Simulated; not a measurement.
Ionisation ladder of barium, from Ba XLV to Ba LVI. Each ion is in the ground configuration listed by NIST, and IE = E(next ion) - E(this ion), with E = 0 for the bare nucleus. All-electron calculation, scalar-relativistic Kohn-Sham, BLYP, spin-polarised, spherical densities, finite nucleus; open shells are filled with parallel spins first (spin-orbit coupling, left out, can overturn this in heavy ions); Fermi nuclear charge, rms radius 4.8378 fm. Program: a radial shooting solver on a logarithmic mesh with Libxc functionals.

| species | configuration | E (hartree) | IE, Delta-SCF (eV) | -e(HOMO) (eV) | HOMO | IE, NIST (eV) | kind | error (eV) |
|---|---|---|---|---|---|---|---|---|
| Ba XLV | [Ne] 3s2 | -6284.3060 | 3556.8 | 3519.6 | 3s | 3546 | theory | +10.8 |
| Ba XLVI | [Ne] 3s1 | -6153.5951 | 3651.4 | 3613.1 | 3s up | 3640 | theory | +11.4 |
| Ba XLVII | [Ne] | -6019.4074 | 8458.8 | 8342.8 | 2p | 8326 | theory | +132.8 |
| Ba XLVIII | [He] 2s2 2p5 | -5708.5521 | 8695.6 | 8580.2 | 2p down | 8565 | theory | +130.6 |
| Ba XLIX | [He] 2s2 2p4 | -5388.9955 | 8928.7 | 8815.7 | 2p down | 8831 | theory | +97.7 |
| Ba L | [He] 2s2 2p3 | -5060.8708 | 9246.1 | 9124.8 | 2p up | 9077 | theory | +169.1 |
| Ba LI | [He] 2s2 2p2 | -4721.0824 | 9492.4 | 9371.8 | 2p up | 9739 | theory | -246.6 |
| Ba LII | [He] 2s2 2p1 | -4372.2435 | 9734.4 | 9616.6 | 2p up | 10023 | theory | -288.6 |
| Ba LIII | [He] 2s2 | -4014.5109 | 10397.4 | 10308.3 | 2s | 10376 | theory | +21.4 |
| Ba LIV | [He] 2s1 | -3632.4122 | 10635.9 | 10544.5 | 2s up | 10616.4 | theory | +19.4 |
| Ba LV | [He] | -3241.5518 | 43597 | 43228 | 1s | 43485.4 | theory | +111.8 |
| Ba LVI | 1s1 | -1639.3852 | 44610 | 44236 | 1s up | 44561.6 | theory | +48.3 |

Reference values: NIST Atomic Spectra Database (exp. = measured, semi-emp. = semi-empirical, theory = theoretical value adopted there). The ionisation energy per charge of the ion left behind rises most, in proportion, at Ba LV ([He]), from 196.96 to 792.68 eV. Open shells are spherical and high-spin; term and fine-structure splittings are not resolved. Spin-orbit splitting is averaged out at the scalar-relativistic level.

Run times: 12 timed runs behind this took 0.03 to 0.11 s of wall time each (median 0.08 s), on one thread (processor not recorded).
